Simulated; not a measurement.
Ag2+, configuration [Kr] 4d8.5 4f0.5 (fractional occupations, a model configuration).

Method: scalar-relativistic Kohn-Sham, B86b exchange with PBE correlation, spin-polarised, spherical densities, finite nucleus; open shells are filled with parallel spins first (spin-orbit coupling, left out, can overturn this in heavy ions); Fermi nuclear charge, rms radius 4.5454 fm; computed with a radial shooting solver on a logarithmic mesh with Libxc functionals.

Energy parts (eV):
| part | energy |
|---|---|
| total | -144628.867 |
| kinetic | 150251.271 |
| electron-nucleus | -348337.700 |
| Hartree | 57508.166 |
| exchange-correlation | -4050.604 |

Orbitals (lengths in bohr, moments of r in powers of bohr; <r^-3> diverges for s and p1/2):
1s down: occ. 1; eigenvalue (eV) -25360.86; <r^2> 0.001308
1s up: occ. 1; eigenvalue (eV) -25360.85; <r^2> 0.001308
2s up: occ. 1; eigenvalue (eV) -3758.479; <r^2> 0.02146
2s down: occ. 1; eigenvalue (eV) -3758.184; <r^2> 0.02146
2p up: occ. 3; eigenvalue (eV) -3374.180; <r^-3> 3779; <r^2> 0.01691
2p down: occ. 3; eigenvalue (eV) -3373.957; <r^-3> 3779; <r^2> 0.01691
3s up: occ. 1; eigenvalue (eV) -712.2920; <r^2> 0.1553
3s down: occ. 1; eigenvalue (eV) -712.1509; <r^2> 0.1553
3p up: occ. 3; eigenvalue (eV) -586.0711; <r^-3> 675.4; <r^2> 0.1569
3p down: occ. 3; eigenvalue (eV) -585.9085; <r^-3> 675.2; <r^2> 0.1568
3d up: occ. 5; eigenvalue (eV) -387.0679; <r^-3> 92.25; <r^2> 0.1424
3d down: occ. 5; eigenvalue (eV) -386.8079; <r^-3> 92.24; <r^2> 0.1424
4s up: occ. 1; eigenvalue (eV) -123.5420; <r^2> 0.9337
4s down: occ. 1; eigenvalue (eV) -122.3829; <r^2> 0.9325
4p up: occ. 3; eigenvalue (eV) -86.8181; <r^-3> 112.9; <r^2> 1.123
4p down: occ. 3; eigenvalue (eV) -85.6219; <r^-3> 113.2; <r^2> 1.123
4d up: occ. 5; eigenvalue (eV) -34.2178; <r^-3> 9.704; <r^2> 1.934
4d down: occ. 3.5; eigenvalue (eV) -33.0532; <r^-3> 9.668; <r^2> 1.954
4f up: occ. 0.5; eigenvalue (eV) -5.7164; <r^-3> 0.01493; <r^2> 42.45

The highest occupied level is 4f up at -5.716 eV. Summed over all electrons, <r^2> = 49.16 bohr^2, which gives a Langevin (diamagnetic) susceptibility term of -38.9 x 10^-6 cm^3/mol. The density falls to 0.001 e/bohr^3 at r = 3.31 bohr. The spin density at the nucleus is -1.2852 e/bohr^3 (1s -0.0280, 2s -0.6205, 3s 0.2495, 4s -0.8862).

Run on one thread of a shared host, so times are rough (Arm Neoverse N1): 0.34 s of CPU time, 0.34 s wall, 22 iterations on 2198 mesh points.
